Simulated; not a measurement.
Consider the redistribution: `OC[SiH](F)CF` + `[OH][Al]([OH])[SH]` → `OC[SiH](O)F` + `[OH][Al]([SH])[CH2]F`.

Program: an electronic-structure code. Geometries: PBE0-D4/def2-TZVP. ΔE: electronic, gas phase. CCSD(T)/CBS is the MP2 limit (def2-TZVPP, def2-QZVPP) plus CCSD(T) − MP2 in def2-TZVPP, frozen cores. This one scheme is used for every species. Functionals use def2-TZVPP. B3LYP here is the variant with VWN-RPA as its local correlation; programs differ in this. Each species was taken in one conformer, which may not be the lowest.

`OC[SiH](F)CF`:

```xyz
12

O     1.229    0.843    1.431
C     1.262   -0.327    0.620
Si   -0.451   -0.707   -0.043
F    -1.435   -0.738    1.231
C    -1.053    0.681   -1.166
F    -0.259    0.672   -2.313
H     0.654    0.675    2.182
H     1.935   -0.113   -0.215
H     1.696   -1.183    1.156
H    -0.530   -2.019   -0.733
H    -0.950    1.659   -0.684
H    -2.098    0.557   -1.468
```

`[OH][Al]([OH])[SH]`:

Z-matrix (Å, degrees):
```
Al
O 1 1.687
S 1 2.166 2 116.6
O 1 1.690 2 125.9 3 -180.0
H 2 0.954 1 126.3 3 -180.0
H 3 1.345 1 91.4 2 -180.0
H 4 0.955 1 125.7 2 0.1
```

`OC[SiH](O)F`:

Z-matrix (Å, degrees):
```
C
Si 1 1.875
O 1 1.432 2 108.0
H 1 1.097 2 113.5 3 -124.4
H 1 1.093 2 110.5 3 115.9
F 2 1.604 1 104.9 3 64.4
O 2 1.630 1 109.6 3 -53.8
H 2 1.477 1 116.8 3 -176.5
H 3 0.961 1 108.0 2 -70.1
H 7 0.961 2 115.7 1 34.5
```

`[OH][Al]([SH])[CH2]F`:

Z-matrix (Å, degrees):
```
C
F 1 1.393
Al 1 1.973 2 112.2
H 1 1.097 2 108.0 3 -122.9
H 1 1.097 2 108.0 3 122.9
S 3 2.190 1 116.6 2 -179.6
O 3 1.686 1 120.3 2 0.4
H 6 1.344 3 93.9 1 -179.9
H 7 0.954 3 126.5 1 -180.0
```

**Question.** Is it downhill or uphill in electronic energy at CCSD(T)/CBS, and by how much? (An estimate is asked.)

**Answer.** The calculation gave: Uphill: ΔE = +6.3 kcal/mol.

**Question.** What do these levels give: CAM-B3LYP-D4, ωB97X-V, B3LYP, LC-ωPBE, HF/def2-SVP, CCSD(T)/def2-TZVPP? (An estimate is asked.)

**Answer.** Computed: CAM-B3LYP-D4 6.2, ωB97X-V 6.3, B3LYP 5.9, LC-ωPBE 6.3, HF/def2-SVP 8.0, CCSD(T)/def2-TZVPP 6.3 kcal/mol.

Largest T1 diagnostic among the species: 0.012.

Leaving LDA and LC-ωPBE aside and taking each functional with its dispersion term where it has one, the values, not all of them listed here, spread over 0.6 kcal/mol, from PBE-D4 to ωB97X-V. At CCSD(T), def2-SVP lies +1.7 kcal/mol from the extrapolated value and def2-TZVPP −0.0 kcal/mol.

Wall times of runs on species here (7 to 12 atoms): PBE-D4/def2-TZVPP single point (4 runs), 1.9 to 5.5 s each on 2 to 4 threads; PBE0-D4/def2-TZVPP single point (4 runs), 2.2 to 6.5 s each on 2 to 4 threads; B3LYP-D4/def2-TZVPP single point (4 runs), 3.5 to 7 s each on 2 to 4 threads; wB97X-V/def2-TZVPP single point (4 runs), 5.5 to 12 s each on 2 to 4 threads; PBE0-D4/def2-TZVP relaxation (4 runs), 39 to 44 s each on 2 to 4 threads; CCSD(T)/def2-TZVPP single point (4 runs), 4.9 s to 4 min each on 2 to 4 threads, plus one NVIDIA H100 GPU for one of the runs. They ran on various Arm Neoverse and Intel Xeon processors (where recorded). Some hosts and some GPUs were shared, so the times are rough. The program was a development build.
